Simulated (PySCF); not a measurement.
Two-component Hartree-Fock for At⁷⁶⁺ (astatine, charge +76)

Start: [He] 2s2 2p5; 2p1/2 filled at m_j = +1/2; 2p3/2 filled at m_j = -3/2, -1/2, +1/2, +3/2. Calculated with PySCF 2.14 in an uncontracted even-tempered set (16 s from 67 bohr⁻², ratio 2.4; 13 p from 87 bohr⁻², ratio 2.4; 5 d from 300 bohr⁻², ratio 2.6; 4 f from 450 bohr⁻², ratio 2.6): generalised Hartree-Fock with the X2C-1e Hamiltonian and a Gaussian nucleus; one run each with spin-orbit coupling (SO) screened by Boettger's factors, then bare. This is a chosen level, not necessarily the ground level.

| spinor shell | electrons | ε, screened SO (eV) | ε, bare SO (eV) | weight of nominal j (bare SO) | rms radius, bare SO (bohr) |
| --- | --- | --- | --- | --- | --- |
| 1s1/2 | 2 | -104271.8 | -104271.8 | 1.000 | 0.0172 |
| 2s1/2 | 2 | -24914.2 | -24914.3 | 1.000 | 0.0680 |
| 2p1/2 | 1 | -24408.3 | -24469.6 | 1.000 | 0.0569 |
| 2p3/2 | 4 | -21662.3 | -21646.3 | 1.000 | 0.0653 |

```json
{"quantity": "E (hartree)", "screened SO": "-14239.23395", "bare SO": "-14239.10727"}
{"quantity": "M_J", "screened SO": "1/2", "bare SO": "1/2"}
{"quantity": "⟨J²⟩", "screened SO": "0.750", "bare SO": "0.750"}
{"quantity": "⟨L²⟩", "screened SO": "2.033", "bare SO": "2.035"}
{"quantity": "⟨S²⟩", "screened SO": "0.783", "bare SO": "0.784"}
```

Each row is a mean over spinors that exchange with the open shell spreads, by up to 24.891 eV (2p3/2).

Breit and QED terms are absent; they matter most for the inner s and p1/2 levels.

Densities and radii are taken from the X2C orbitals without a picture-change correction, which distorts them close to the nucleus.
